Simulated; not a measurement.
Input:

```yaml
crystal:
  periodic: [false, false, false]
  atoms:
    - { symbol: B, position_ang: [-1.4302, -0.1737, 0.2246] }
    - { symbol: C, position_ang: [0.0813, 0.1536, 0.0474] }
    - { symbol: "N", position_ang: [0.9381, -0.1628, 1.1478] }
    - { symbol: C, position_ang: [0.7729, 0.0516, -1.2811] }
    - { symbol: S, position_ang: [0.4783, 1.7778, -0.7261] }
    - { symbol: H, position_ang: [-1.9373, -0.2878, 1.286] }
    - { symbol: H, position_ang: [-2.165, -0.1176, -0.7254] }
    - { symbol: H, position_ang: [0.9142, -1.1683, 1.3595] }
    - { symbol: H, position_ang: [0.6385, 0.3716, 2.0471] }
    - { symbol: H, position_ang: [1.7661, -0.2732, -1.2667] }
    - { symbol: H, position_ang: [0.0087, -0.2282, -2.0926] }
basis:
  gaussian: { orbitals: def2-SVP }
hamiltonian:
  xc: pbe
relax:
  f_tol: 0.015
  max_steps: 40
output:
  orbitals: {}
```

Launched with:

```bash
$ dft run input.yaml --threads 2 --pin off --max-ram 3072MiB --backend cpu --events-out ev --progress --plain --runs-dir out
```

Hardware: 2 threads of Intel(R) Xeon(R) 6975P-C (Granite Rapids), with other jobs on the host.

Roughly how long does this run take, and how much memory?

21 s, with a peak of 0.17 GiB, for 17 ionic steps.
